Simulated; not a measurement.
Results of a calculation; reference values are marked as such.
Removal energies from the hassium ion Hs6+, [Rn] 5f14 6d(3/2: 2, 5/2: 0), by Delta-SCF beside the eigenvalue of the level emptied. Code: a radial shooting solver on a logarithmic mesh with Libxc functionals. Model: Dirac Kohn-Sham, relativistic LDA (MacDonald-Vosko exchange, VWN5 correlation), spin-unpolarised, spherical densities, finite nucleus; Fermi nuclear charge, rms radius of each element as measured or else 0.836 A^(1/3) + 0.57 fm. Sub-shells are occupied by j as written (lower j first in brackets).

[
 {"removed from": "6d3/2", "final configuration": "[Rn] 5f14 6d(3/2: 1, 5/2: 0)", "Delta-SCF (eV)": "78.488", "-eigenvalue (eV)": "71.581"},
 {"removed from": "6p3/2", "final configuration": "[Hg] 5f14 6p(1/2: 2, 3/2: 3) 6d(3/2: 2, 5/2: 0)", "Delta-SCF (eV)": "118.44", "-eigenvalue (eV)": "110.27"},
 {"removed from": "5f7/2", "final configuration": "[Rn] 5f(5/2: 6, 7/2: 7) 6d(3/2: 2, 5/2: 0)", "Delta-SCF (eV)": "123.82", "-eigenvalue (eV)": "112.61"},
 {"removed from": "5f5/2", "final configuration": "[Rn] 5f(5/2: 5, 7/2: 8) 6d(3/2: 2, 5/2: 0)", "Delta-SCF (eV)": "128.53", "-eigenvalue (eV)": "117.16"}
]

Cost: 5 timed runs behind this took 0.22 to 0.23 s of wall time each (median 0.23 s), on one thread (processor not recorded).
